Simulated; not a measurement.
`[ZnH][O][GeH3]` + `[SiH3][SiH2]Cl` → `Cl[SiH2][ZnH]` + `[SiH3][O][GeH3]`  (redistribution)

Isolated molecules relaxed with PBE0-D4/def2-TZVP; ΔE leaves out vibrations. CCSD(T)/CBS is the MP2 limit (def2-TZVPP, def2-QZVPP) plus CCSD(T) − MP2 in def2-TZVPP, frozen cores. DFT in def2-TZVPP. For Ge outer-core shells are correlated without core-valence functions, which leaves a few kJ/mol of doubt a bond. Scalar relativity is left out up to krypton.

`[ZnH][O][GeH3]`:

Cartesian coordinates in Å:
```
Zn -0.136 1.779 1.148
O -0.370 0.084 0.716
Ge 0.036 -1.027 -0.584
H 0.024 3.218 1.581
H 0.527 -0.250 -1.827
H 1.150 -1.976 -0.098
H -1.231 -1.829 -0.937
```

`[SiH3][SiH2]Cl`:

```xyz
8

Si   -1.032    0.340    0.522
Si    0.994   -0.410   -0.372
Cl    1.308    0.534   -2.181
H    -1.278   -0.327    1.829
H    -2.140    0.011   -0.412
H    -0.974    1.811    0.724
H     2.142   -0.086    0.512
H     0.979   -1.873   -0.622
```

`Cl[SiH2][ZnH]`:

```xyz
6

Cl   -1.167   -0.653   -1.897
Si    0.373   -0.013   -0.650
Zn   -0.482    0.147    1.571
H     1.478   -0.997   -0.814
H     0.861    1.274   -1.218
H    -1.063    0.242    3.008
```

`[SiH3][O][GeH3]`:

Cartesian coordinates in Å:
```
Si -0.568 1.159 -0.861
O -0.277 0.365 0.535
Ge 0.549 -1.147 0.964
H 0.704 1.533 -1.540
H -1.335 2.389 -0.543
H -1.356 0.315 -1.802
H 0.418 -1.269 2.485
H 2.019 -1.037 0.526
H -0.153 -2.306 0.236
```

```tsv
level	ΔE (kJ/mol)
revPBE	-45.9
CCSD(T)/def2-TZVPP	-51.2
```

Task: What does CCSD(T)/CBS give? (Estimate.)

Result: the program gave: -51.9 kJ/mol. The listed levels differ from it by 6.0, 0.7 kJ/mol.

Largest T1 diagnostic among the species: 0.016.

From BLYP to BHLYP (50 % exact exchange), in def2-TZVPP and without D4, ΔE moves by −13.6 kJ/mol. In def2-TZVPP, CCSD(T) changes the Hartree–Fock value by +22.8 kJ/mol (the triples alone add +3.5 kJ/mol) and MP2 by +23.5 kJ/mol.

Wall times of runs on species here (6 to 9 atoms): PBE0-D4/def2-TZVPP single point (4 runs), 1.8 to 2.8 s each; MP2/def2-QZVPP single point (2 runs), 12 to 14 s each; PBE0-D4/def2-TZVP relaxation (4 runs), 11 to 45 s each; CCSD(T)/def2-TZVPP single point (2 runs), 23 to 26 s each; PBE0-D4/def2-TZVP vibrational analysis (4 runs), 61 to 86 s each. They ran on 2 threads of AMD EPYC 7B13 or Intel Xeon Platinum 8488C (where recorded). Some hosts were shared, so the times are rough. The program was a development build.
